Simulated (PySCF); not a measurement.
Compound: C₅H₁₆BN.
Numbering: `[BH3-:1][N+:2]([CH3:3])([CH3:4])[CH2:5][CH2:6][CH3:7]` (hydrogens: H8, H9, H10 on B1; H11, H12, H13 on C3; H14, H15, H16 on C4; H17, H18 on C5; H19, H20 on C6; H21, H22, H23 on C7)

Method: PySCF, PBE0-D3(BJ)/def2-SVP geometry optimisation, gas phase.

(1) List the bond lengths, angles and torsions at this level.

Results:

(1) 
```
                   bond  length (pm)
                  B1–N2        164.2
           N2–C3, N2–C4        147.2
                  N2–C5        148.6
                  C5–C6        152.0
                  C6–C7        152.2
   B1–H8, B1–H9, B1–H10        122.6
C3–H11 and 5 like bonds        109.8
         C5–H17, C5–H18        110.0
         C6–H19, C6–H20        110.2
 C7–H21, C7–H22, C7–H23        110.1
```

Bonds in one row agree within 1 pm and their mean is given. A selection of angles:
```
     angle  degrees
  N2–B1–H8    105.9
  H8–B1–H9    112.8
  B1–N2–C3    108.3
  B1–N2–C5    107.6
  C3–N2–C4    109.8
  C3–N2–C5    111.3
 N2–C3–H11    108.4
 N2–C3–H12    111.5
 N2–C3–H13    108.8
H11–C3–H12    109.7
H11–C3–H13    108.4
  N2–C5–C6    117.1
 N2–C5–H17    105.9
 C6–C5–H17    110.5
H17–C5–H18    106.1
  C5–C6–C7    110.8
 C5–C6–H19    110.5
 C5–C6–H20    110.5
 C7–C6–H19    109.3
H19–C6–H20    106.5
 C6–C7–H21    111.3
H21–C7–H22    107.7
```

Torsions: B1–N2–C5–C6 179° (antiperiplanar); N2–C5–C6–C7 180° (antiperiplanar).

N2 (nitrogen bonded to B and 3 C) is tetrahedral (angles from 107.6° to 111.4°). B1 (four-coordinate boron) is distorted tetrahedral (angles from 105.8° to 112.9°). Of the pairs four or more bonds apart, H12···H20 is among the closest relative to their van der Waals radii: 2.21 Å, 92 % of the sum of Bondi's values.

Stationary, but not proved a minimum. One conformer, not necessarily the lowest.

Hardware: one thread, Arm Neoverse V2, no GPU, shared host. Cost: 58 s wall. This is the geometry optimisation.
